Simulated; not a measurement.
C2H6Si, SMILES `C[Si]C` (charge 0, multiplicity 3).

Cartesian coordinates (Å):
SMILES: [Si](C)C
```xyz
9

C      1.6214     0.0243     0.1485
Si    -0.0266    -0.4741     0.9465
C     -1.6225    -0.0436     0.0144
H      2.4552    -0.2787     0.7823
H      1.7386    -0.4597    -0.8241
H      1.6706     1.1077     0.0146
H     -1.7063     1.0370    -0.1241
H     -2.4923    -0.3833     0.5772
H     -1.6381    -0.5296    -0.9642
```
Charge 0, spin multiplicity 3.

Problem. Give the CASSCF energy and the corrected energy for frozen-core fic-MRCISD+Q@CASSCF(2e,2o)/cc-pVTZ // B3LYP-D3(BJ)/def2-TZVP.

Solution. This is the triplet of dimethylsilylene, whose ground state is a singlet. In (2e,2o) the triplet is a single configuration with one electron in each active orbital, so its CASSCF energy is the ROHF energy.
| Property | Result |
|---|---|
| CASSCF energy | -368.1370 Ha |
| corrected energy | -368.6231 Ha |
| weight of the reference | 0.875 |
